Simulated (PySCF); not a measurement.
Isomers of C6H11F3Ge.

All values: B3LYP/def2-SVPD (PySCF) at PBE0-D3(BJ)/def2-SVP geometries, gas phase, one conformer each. Core orbitals are frozen in the response; Δα² is half the sum of the squared differences of the principal polarisabilities. The calculation is non-relativistic, for germanium too.

(1) Rank by vertical ionisation energy (ΔSCF), lowest first.
A. `[CH3:1][C@@H:2]1[CH2:3][GeH2:4][CH2:5][C@H:6]1[C:7]([F:8])([F:9])[F:10]` with C1–C2–C3–Ge4 -86°, C2–C3–Ge4–C5 -14°, C3–Ge4–C5–C6 -10°, Ge4–C5–C6–C7 -92°
B. `[CH3:1][Ge@@H:2]1[CH2:3][CH2:4][CH2:5][C@@H:6]1[C:7]([F:8])([F:9])[F:10]` with C1–Ge2–C3–C4 -134°, Ge2–C3–C4–C5 39°, C3–C4–C5–C6 -52°, C4–C5–C6–C7 162°
C. `[F:1][C:2]([F:3])([F:4])[C@@H:5]1[CH2:6][CH2:7][CH2:8][GeH2:9][CH2:10]1` with C2–C5–C6–C7 -66°, C5–C6–C7–C8 -66°, C6–C7–C8–Ge9 54°, C7–C8–Ge9–C10 -39°

Answers

(1) C (9.70 eV), B (9.91 eV), A (10.04 eV).

All values together:

| SMILES | μ (D) | HOMO (eV) | LUMO (eV) | α (Å³) | Δα (Å³) | ΔSCF removal energy (eV) |
| --- | --- | --- | --- | --- | --- | --- |
| [CH3][Ge@@H]1[CH2]C[C@H](C(F)(F)F)[CH2]1 | 2.64 | -7.88 | 0.16 | 15.08 | 3.51 | 9.90 |
| [CH3][Ge@@H]1[CH2]CC[C@H]1C(F)(F)F | 3.17 | -7.92 | 0.15 | 15.01 | 2.56 | 9.91 |
| FC(F)(F)C[C@H]1CC[CH2][GeH2]1 | 2.87 | -7.76 | 0.02 | 15.12 | 2.82 | 9.75 |
| C[C@@H]1[CH2][GeH2][CH2][C@H]1C(F)(F)F | 2.26 | -7.98 | 0.07 | 14.91 | 2.10 | 10.04 |
| FC(F)(F)[C@@H]1CC[CH2][GeH2][CH2]1 | 2.44 | -7.71 | 0.05 | 14.88 | 2.42 | 9.70 |
| C[C@@H]1[CH2][GeH2][CH2][C@@H]1C(F)(F)F | 2.29 | -7.95 | 0.03 | 15.06 | 3.26 | 9.98 |
| [CH3][Ge@@H]1[CH2]C[C@@H](C(F)(F)F)[CH2]1 | 2.77 | -7.89 | 0.16 | 15.07 | 3.53 | 9.92 |
| [CH3][Ge@@H]1[CH2]CC[C@@H]1C(F)(F)F | 2.65 | -7.91 | 0.18 | 15.00 | 2.74 | 9.91 |

Conformers: `[CH3:1][Ge@@H:2]1[CH2:3][CH2:4][C@H:5]([C:6]([F:7])([F:8])[F:9])[CH2:10]1` with C1–Ge2–C3–C4 -100°, Ge2–C3–C4–C5 -40°, C3–C4–C5–C6 178°, C4–C5–C10–Ge2 -36°; `[CH3:1][Ge@@H:2]1[CH2:3][CH2:4][CH2:5][C@H:6]1[C:7]([F:8])([F:9])[F:10]` with C1–Ge2–C3–C4 -98°, Ge2–C3–C4–C5 -40°, C3–C4–C5–C6 52°, C4–C5–C6–C7 -162°; `[F:1][C:2]([F:3])([F:4])[CH2:5][C@H:6]1[CH2:7][CH2:8][CH2:9][GeH2:10]1` with C2–C5–C6–C7 165°, C5–C6–C7–C8 86°, C6–C7–C8–C9 54°, C7–C8–C9–Ge10 -40°, C8–C9–Ge10–C6 16°; `[CH3:1][C@@H:2]1[CH2:3][GeH2:4][CH2:5][C@H:6]1[C:7]([F:8])([F:9])[F:10]` with C1–C2–C3–Ge4 -86°, C2–C3–Ge4–C5 -14°, C3–Ge4–C5–C6 -10°, Ge4–C5–C6–C7 -92°; `[F:1][C:2]([F:3])([F:4])[C@@H:5]1[CH2:6][CH2:7][CH2:8][GeH2:9][CH2:10]1` with C2–C5–C6–C7 -66°, C5–C6–C7–C8 -66°, C6–C7–C8–Ge9 54°, C7–C8–Ge9–C10 -39°; `[CH3:1][C@@H:2]1[CH2:3][GeH2:4][CH2:5][C@@H:6]1[C:7]([F:8])([F:9])[F:10]` with C1–C2–C3–Ge4 -167°, C2–C3–Ge4–C5 11°, C3–Ge4–C5–C6 14°, Ge4–C5–C6–C7 90°; `[CH3:1][Ge@@H:2]1[CH2:3][CH2:4][C@@H:5]([C:6]([F:7])([F:8])[F:9])[CH2:10]1` with C1–Ge2–C3–C4 -128°, Ge2–C3–C4–C5 36°, C3–C4–C5–C6 -178°, C4–C5–C10–Ge2 40°; `[CH3:1][Ge@@H:2]1[CH2:3][CH2:4][CH2:5][C@@H:6]1[C:7]([F:8])([F:9])[F:10]` with C1–Ge2–C3–C4 -134°, Ge2–C3–C4–C5 39°, C3–C4–C5–C6 -52°, C4–C5–C6–C7 162°.

Timing: 8 timed runs behind this (TDDFT B3LYP/def2-SVPD; inputs of 21 atoms) took 9.1 to 23 min of wall time each (median 12 min), on one thread of various Arm Neoverse processors. The hosts were shared, so the times are rough.
